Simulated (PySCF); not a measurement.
Ranking problems on computed properties.

Species are written as SMILES; each is one conformer at its optimised geometry, gas phase, non-relativistic unless stated; the electronic structure was computed with PySCF and density fitting.

Dipoles, sizes and rotational constants follow the conformer. The torsions of the flexible species, by atom-mapped SMILES:
- `[CH3:1][CH2:2][C@H:3]([F:4])[C:5]([CH3:6])([CH3:7])[C:8](=[O:9])[F:10]`: C1–C2–C3–F4 -69°, C2–C3–C5–C6 177°, C3–C5–C8–O9 -12°
- `[CH3:1][CH2:2][O:3][C:4]1=[CH:5][SiH2:6][C:7]1([SiH3:8])[SiH3:9]`: C1–C2–O3–C4 180°, C2–O3–C4–C5 0°
- `[H]/[N:7]=[C:5](\[CH2:4][C:2](=[CH2:1])[F:3])[CH3:6]`: C1–C2–C4–C5 -100°, C2–C4–C5–C6 -83°
- `[CH3:1][CH2:2][C@@H:3]([F:4])[C@H:5]([F:6])[C:7](=[O:8])[Cl:9]`: C1–C2–C3–F4 68°, C2–C3–C5–F6 74°, C3–C5–C7–O8 -78°
- `[CH2:1]=[CH:2][CH2:3][CH2:4][CH2:5][C:6]1=[CH:7][CH2:8]1`: C1–C2–C3–C4 -120°, C2–C3–C4–C5 180°, C3–C4–C5–C6 180°, C4–C5–C6–C7 0°
- `[CH:1]#[C:2][C@@:3]([CH3:4])([CH2:5][CH3:6])[CH2:7][SiH2:8][CH3:9]`: C2–C3–C5–C6 60°, C2–C3–C7–Si8 68°, C3–C7–Si8–C9 -55°

The conformers of `CCO[C@@]1(F)CC[C@@H](F)C1` and `C=C(C)[C@@]1(C)CCC[SiH2]1` aren't listed.

(1) Rank by smallest rotational constant, highest first (GFN2-xTB).
A. `C(/CC(=C)F)(=N/[H])C`
B. `CCOC1=C[SiH2]C1([SiH3])[SiH3]`
C. `CC[C@@H](F)[C@H](F)C(=O)Cl`
D. `CC[C@H](F)C(C)(C)C(=O)F`

(2) Give the two extremes of that set in cm⁻¹.

(3) Rank by dipole moment, highest first (PBE0/pcSseg-1 at GFN2-xTB geometries).
A. `C1C=C1CCCC=C`
B. `CC[C@@H](F)[C@H](F)C(=O)Cl`
C. `CC[C@H](F)C(C)(C)C(=O)F`
D. `[SiH2]1C=C(C1([SiH3])[SiH3])OCC`

(4) By how much do the two ends of that ranking differ?

(5) Rank by HOMO energy, lowest first (PBE0/pcSseg-1 at GFN2-xTB geometries).
A. `C=CCCCC1CC=1`
B. `CC[C@@H](F)[C@H](F)C(=O)Cl`
C. `CC[C@H](F)C(C)(C)C(=O)F`
D. `CCOC1=C[SiH2]C1([SiH3])[SiH3]`
E. `CCO[C@@]1(F)CC[C@@H](F)C1`
F. `C#C[C@@](C)(CC)C[SiH2]C`

(6) Rank by HOMO–LUMO gap, highest first (PBE0/pcSseg-1 at GFN2-xTB geometries).
A. `CC[C@H](F)C(C)(C)C(=O)F`
B. `CCOC1=C[SiH2]C1([SiH3])[SiH3]`
C. `C#C[C@@](C)(CC)C[SiH2]C`
D. `CCO[C@@]1(F)CC[C@@H](F)C1`
E. `C=C(C)[C@@]1(C)CCC[SiH2]1`
F. `CC[C@@H](F)[C@H](F)C(=O)Cl`

(7) By how much do the two ends of that ranking differ?

Answers

(1) A (1.523 GHz), C (0.864 GHz), D (0.794 GHz), B (0.619 GHz).

(2) `CCOC1=C[SiH2]C1([SiH3])[SiH3]`: 0.0206 cm⁻¹; `[H]/N=C(/C)CC(=C)F`: 0.0508 cm⁻¹.

(3) B (2.44 D), D (2.02 D), C (1.56 D), A (0.65 D).

(4) By 1.79 D, between `CC[C@@H](F)[C@H](F)C(=O)Cl` and `C=CCCCC1=CC1`.

(5) C (-8.91 eV), B (-8.76 eV), E (-8.00 eV), F (-7.66 eV), A (-6.85 eV), D (-6.68 eV).

(6) D (9.44 eV), C (8.79 eV), A (8.37 eV), E (7.36 eV), F (7.20 eV), B (6.77 eV).

(7) By 2.67 eV, between `CCO[C@@]1(F)CC[C@@H](F)C1` and `CCOC1=C[SiH2]C1([SiH3])[SiH3]`.

Time and hardware: 8 timed runs behind this (inputs of 15 to 25 atoms) took 29 s to 2.7 min of wall time each (median 82 s), on one thread of various Arm Neoverse and Intel Xeon processors (where recorded). Some hosts were shared, so the times are rough.
